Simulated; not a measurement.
Species: the osmium ion Os2+. Configuration: [Kr] 4d10 4f14 5s1 5p6 5d6 6s1 (not the ground configuration). Method: scalar-relativistic Kohn-Sham, PBE, spin-unpolarised, spherical densities, finite nucleus; Fermi nuclear charge, rms radius 5.4126 fm; computed with a radial shooting solver on a logarithmic mesh with Libxc functionals.

Radial electron density D(r) = 4 pi r^2 rho(r):

| r (bohr) | D(r) (e/bohr) |
|---|---|
| 0.001885 | 21.77 |
| 0.002534 | 32.25 |
| 0.003406 | 46.15 |
| 0.004617 | 63.58 |
| 0.006207 | 81.66 |
| 0.008345 | 96.90 |
| 0.01131 | 104.4 |
| 0.01521 | 101.3 |
| 0.02044 | 93.79 |
| 0.02771 | 96.36 |
| 0.03725 | 117.5 |
| 0.05008 | 139.4 |
| 0.06788 | 131.9 |
| 0.09126 | 110.2 |
| 0.1227 | 119.0 |
| 0.1663 | 126.9 |
| 0.2236 | 87.16 |
| 0.3006 | 69.13 |
| 0.4073 | 81.52 |
| 0.5477 | 57.23 |
| 0.7363 | 27.45 |
| 0.9979 | 17.26 |
| 1.342 | 10.92 |
| 1.804 | 5.061 |
| 2.445 | 1.848 |
| 3.287 | 0.4969 |
| 4.419 | 0.07021 |
| 5.989 | 0.003282 |

D(r) has 4 maxima, at r = 0.0120, 0.0547, 0.152, 0.401 bohr, and minima at 0.0231, 0.0981, 0.284 bohr, inside which lie 1.90, 11.02, 30.02 electrons.

The calculation behind this took 0.21 s on one thread (processor not recorded).
